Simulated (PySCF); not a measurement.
The aim was a calculation of CaF, charge +1, singlet, geometry from GFN2-xTB (such geometries of metal compounds can be far from the true shape) with SCAN/6-31G (PySCF).

The PySCF input:
```python
from pyscf import gto, scf, dft

mol = gto.M(
    atom='''
Ca   -0.00000000   -0.00000000   -0.61305209
F     0.00000000    0.00000000    1.36233797
''',
    basis='6-331g',
    charge=1,
    verbose=4,
)

mf = dft.RKS(mol)
mf.xc = 'scan'
mf.kernel()
```

Output, abridged:

```
Traceback (most recent call last):
  File "site-packages/pyscf/gto/basis/__init__.py", line 695, in load
  File "site-packages/basis_set_exchange/api.py", line 213, in get_basis
  File "site-packages/basis_set_exchange/api.py", line 84, in _get_basis_metadata
KeyError: 'Basis set 6-331g does not exist'

During handling of the above exception, another exception occurred:

Traceback (most recent call last):
  File "input.py", line 3, in <module>
  File "site-packages/pyscf/gto/mole.py", line 119, in M
  File "site-packages/pyscf/gto/mole.py", line 2563, in build
  File "site-packages/pyscf/gto/mole.py", line 458, in format_basis
  File "site-packages/pyscf/gto/mole.py", line 493, in converter
  File "site-packages/pyscf/gto/mole.py", line 486, in load
  File "site-packages/pyscf/gto/basis/__init__.py", line 698, in load
pyscf.lib.exceptions.BasisNotFoundError: 6-331g
```

Find the mistake and give the fix.

The basis name is misspelt as 6-331g. The program stops before any SCF cycle: `pyscf.lib.exceptions.BasisNotFoundError: 6-331g`. Mend: type 6-31G.
```diff
 ''',
-    basis='6-331g',
+    basis='6-31g',
     charge=1,
```
The mended run converges to -777.15731 Eh.
